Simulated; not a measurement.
Born–Oppenheimer molecular dynamics of CH4Cl2OSi (9 atoms, charge 0, multiplicity 1). It starts from a rough guess of a transition structure, not a stationary point.

Method: UKS BHLYP/6-31G.

| Property | Result |
| --- | --- |
| ensemble | NVE (velocity Verlet) |
| time step | 0.5 fs |
| steps asked | 150 |
| starting velocities drawn for | 100 K |
| seed | 849081 |

Frames 5 fs apart, positions in Å.

Velocities at 0.0 fs (Å/ps):

```
Si 2.65 -1.25 -0.40
C -2.97 -2.31 -2.47
O -0.99 0.20 -1.08
H -9.66 3.67 -9.77
Cl 1.04 -0.17 1.47
Cl -1.00 1.40 -0.26
H 0.36 3.08 12.82
H -12.88 10.03 17.70
H -2.06 -0.79 -5.54
```

```xyz
9
Properties=species:S:1:pos:R:3 time_fs=0.0 energy_less_start_eV=0.000 T=100
Si -0.500 -0.862 -0.502
C 0.360 0.846 0.528
O 0.956 -1.041 -1.074
H 1.073 -0.007 -0.329
Cl -1.967 -0.246 -1.721
Cl -1.215 -2.207 0.800
H -0.380 1.032 1.303
H 0.380 1.738 -0.092
H 1.293 0.747 1.087
9
Properties=species:S:1:pos:R:3 time_fs=5.0 energy_less_start_eV=-1.547 T=1794
Si -0.491 -0.856 -0.494
C 0.324 0.836 0.524
O 0.984 -1.033 -1.085
H 1.206 -0.263 -0.628
Cl -1.969 -0.244 -1.720
Cl -1.224 -2.207 0.805
H -0.359 1.038 1.351
H 0.319 1.773 -0.033
H 1.286 0.714 1.042
9
Properties=species:S:1:pos:R:3 time_fs=10.0 energy_less_start_eV=-2.388 T=2739
Si -0.482 -0.817 -0.461
C 0.245 0.820 0.538
O 1.049 -1.061 -1.133
H 1.968 -0.311 -0.999
Cl -1.984 -0.238 -1.730
Cl -1.238 -2.220 0.821
H -0.352 1.047 1.414
H 0.275 1.720 -0.074
H 1.253 0.583 0.885
9
Properties=species:S:1:pos:R:3 time_fs=15.0 energy_less_start_eV=-3.278 T=3704
Si -0.443 -0.740 -0.412
C 0.141 0.785 0.555
O 1.159 -1.085 -1.197
H 1.974 -0.827 -1.381
Cl -2.007 -0.230 -1.751
Cl -1.256 -2.244 0.843
H -0.354 1.071 1.479
H 0.210 1.596 -0.170
H 1.162 0.426 0.703
9
Properties=species:S:1:pos:R:3 time_fs=20.0 energy_less_start_eV=-1.779 T=2068
Si -0.375 -0.656 -0.371
C 0.042 0.740 0.564
O 1.203 -1.116 -1.238
H 2.191 -1.321 -1.886
Cl -2.032 -0.223 -1.775
Cl -1.271 -2.271 0.866
H -0.359 1.079 1.495
H 0.098 1.506 -0.200
H 1.067 0.395 0.673
9
Properties=species:S:1:pos:R:3 time_fs=25.0 energy_less_start_eV=-2.326 T=2684
Si -0.301 -0.608 -0.360
C -0.012 0.731 0.583
O 1.236 -1.145 -1.276
H 1.596 -1.605 -1.890
Cl -2.052 -0.216 -1.799
Cl -1.283 -2.297 0.885
H -0.475 1.032 1.504
H -0.026 1.563 -0.127
H 1.062 0.568 0.833
9
Properties=species:S:1:pos:R:3 time_fs=30.0 energy_less_start_eV=-2.425 T=2780
Si -0.235 -0.619 -0.391
C -0.006 0.806 0.641
O 1.219 -1.140 -1.264
H 0.918 -2.073 -2.078
Cl -2.062 -0.211 -1.818
Cl -1.287 -2.315 0.898
H -0.729 0.876 1.473
H -0.139 1.703 0.043
H 0.994 0.879 1.041
9
Properties=species:S:1:pos:R:3 time_fs=35.0 energy_less_start_eV=-2.144 T=2453
Si -0.185 -0.656 -0.434
C 0.006 0.924 0.727
O 1.156 -1.179 -1.282
H 0.595 -1.772 -1.627
Cl -2.062 -0.209 -1.831
Cl -1.283 -2.326 0.904
H -0.886 0.676 1.348
H -0.263 1.846 0.204
H 0.930 1.138 1.281
9
Properties=species:S:1:pos:R:3 time_fs=40.0 energy_less_start_eV=-1.275 T=1508
Si -0.163 -0.670 -0.452
C -0.011 1.032 0.806
O 1.100 -1.216 -1.300
H 0.382 -2.107 -1.722
Cl -2.050 -0.208 -1.838
Cl -1.271 -2.328 0.902
H -0.853 0.600 1.304
H -0.358 1.915 0.291
H 0.805 1.211 1.480
9
Properties=species:S:1:pos:R:3 time_fs=45.0 energy_less_start_eV=-3.020 T=3419
Si -0.176 -0.648 -0.434
C -0.056 1.093 0.859
O 1.034 -1.315 -1.357
H 0.873 -2.139 -1.864
Cl -2.027 -0.210 -1.838
Cl -1.250 -2.321 0.892
H -0.876 0.689 1.488
H -0.378 1.964 0.300
H 0.764 1.173 1.581
9
Properties=species:S:1:pos:R:3 time_fs=50.0 energy_less_start_eV=-2.185 T=2514
Si -0.212 -0.613 -0.402
C -0.123 1.097 0.905
O 0.955 -1.421 -1.415
H 1.649 -2.099 -2.044
Cl -1.993 -0.213 -1.832
Cl -1.222 -2.306 0.876
H -0.911 0.927 1.618
H -0.304 1.984 0.307
H 0.812 1.136 1.452
9
Properties=species:S:1:pos:R:3 time_fs=55.0 energy_less_start_eV=-2.727 T=3101
Si -0.255 -0.587 -0.373
C -0.182 1.067 0.928
O 0.894 -1.522 -1.470
H 1.750 -1.669 -1.759
Cl -1.951 -0.216 -1.821
Cl -1.187 -2.284 0.855
H -0.985 1.119 1.681
H -0.213 1.957 0.299
H 0.871 1.079 1.240
```

Of the whole run (75 fs, mean temperature of the second half 2498 K): The conserved energy stayed within 2.7 meV per atom of its start (net change -1 meV per atom), so there is no drift, though single steps change it by up to 25 meV in the whole system, a sign of fast motions only just resolved. The kinetic energy rose, since the run started high on the potential surface and went downhill. A run of 0.075 ps of so small a system gives no equilibrium averages. The orbitals stay closed-shell, which can raise the energy where a bond breaks towards radicals; this wasn't checked here. Limits of this set-up: no polarisation functions.

Time of the run: 27 min on 1 thread of Arm Neoverse N1, with other jobs on the host, peak memory 0.21 GiB.
